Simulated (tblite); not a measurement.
C₅H₁₂OSSi.
SMILES with atom numbers: `[CH3:1][S:2][SiH:3]1[CH2:4][CH2:5][O:6][CH2:7][CH2:8]1` (hydrogens: H9, H10, H11 on C1; H12 on Si3; H13, H14 on C4; H15, H16 on C5; H17, H18 on C7; H19, H20 on C8)

Cartesian coordinates in Å at the GFN2-xTB level; atoms count from 1:
```xyz
20
C5H12OSSi angstrom
C      3.1772    0.0080   -0.9837
S      1.6644   -0.9319   -1.3627
Si     0.4883   -0.4545    0.3809
C     -0.1727    1.3300    0.3003
C     -1.3672    1.3719   -0.6601
O     -2.3876    0.4614   -0.3277
C     -2.0923   -0.8823   -0.6294
C     -1.0780   -1.5201    0.3232
H      3.8620   -0.1565   -1.8083
H      2.9445    1.0641   -0.8987
H      3.6099   -0.3612   -0.0599
H      1.3225   -0.6837    1.5632
H     -0.5096    1.6444    1.2878
H      0.5700    2.0543   -0.0345
H     -1.8430    2.3566   -0.6292
H     -1.0214    1.1839   -1.6888
H     -3.0516   -1.4037   -0.5641
H     -1.7224   -0.9597   -1.6633
H     -0.8822   -2.5395   -0.0043
H     -1.5162   -1.5706    1.3189
```

Level: GFN2-xTB in tblite, geometry and Hessian alike; calculated harmonic values, unscaled, isolated species. Against measured fundamentals such values can be off by several per cent, at times by over 20. Modes of hydrogen on silicon can be 10 to 20 % off. One conformer, not necessarily the lowest.

Harmonic wavenumbers (cm⁻¹): 36.9, 59.1, 96.5, 114.5, 165.7, 175.1, 222.2, 328.6, 392.0, 396.9, 476.9, 539.4, 588.2, 625.8, 698.7, 711.1, 726.0, 792.6, 813.6, 894.1, 944.2, 952.1, 957.3, 988.0, 1006.0, 1054.5, 1097.4, 1145.9, 1154.7, 1196.3, 1248.6, 1287.0, 1306.4, 1319.5, 1340.4, 1351.4, 1452.4, 1455.4, 1457.4, 1460.6, 1469.2, 1474.0, 2239.4, 2853.2, 2862.3, 2950.3, 2953.7, 2983.2, 2995.9, 3000.5, 3007.1, 3037.0, 3041.9, 3064.3.

A = 2530, B = 931.7, C = 833.3 MHz; mass 148.038 u (most abundant isotopes); point group C1, symmetry number 1.

Task: What is the zero-point energy?

Result: ½Σν̃ = 35481 cm⁻¹ = 424.45 kJ/mol.

Task: Give the ideal-gas entropy at 200 K and 1 bar in the rigid-rotor, harmonic-oscillator model (classical rotation).

Result: Translation 162.88, rotation 118.38, vibration 87.92: S = 369.2 J/(mol K).

Task: And Cp and H(200 K) − H(0)?

Result: Cp = 120.90 J/(mol K), of which vibrations give 87.64 (their classical limit is 54 R = 449.0); H(200 K) − H(0) = 15.86 kJ/mol without the zero-point energy, 9.20 from vibrations.

Task: Blend soft modes into free rotors: weight 1/[1 + (100 cm⁻¹/ν̃)⁴] for the oscillator and the rest for a rotor with moment μB/(μ + B), μ = h/(8π²ν), B = 10⁻⁴⁴ kg m². What vibrational entropy results?

Result: 79.96 J/(mol K) in place of 87.92, which changes −T·S at 200 K by +1.59 kJ/mol.

Task: What must be added to the electronic energy to get the Gibbs energy at 200 K and 1 bar?

Result: ZPE + [H(200 K) − H(0)] − T·S = 424.45 + 15.86 − 73.84 = 366.47 kJ/mol.

Hindered rotation and anharmonicity are outside this model. Other conformers, if any are populated, would add a mixing term that is left out. The structure is chiral; the term R ln 2 for an equal mix with its mirror image is left out.

Time and hardware: the GFN2-xTB harmonic vibrations run behind this (20 atoms in its input) took 1.5 s on one thread of Arm Neoverse N1. The host was shared with other jobs.
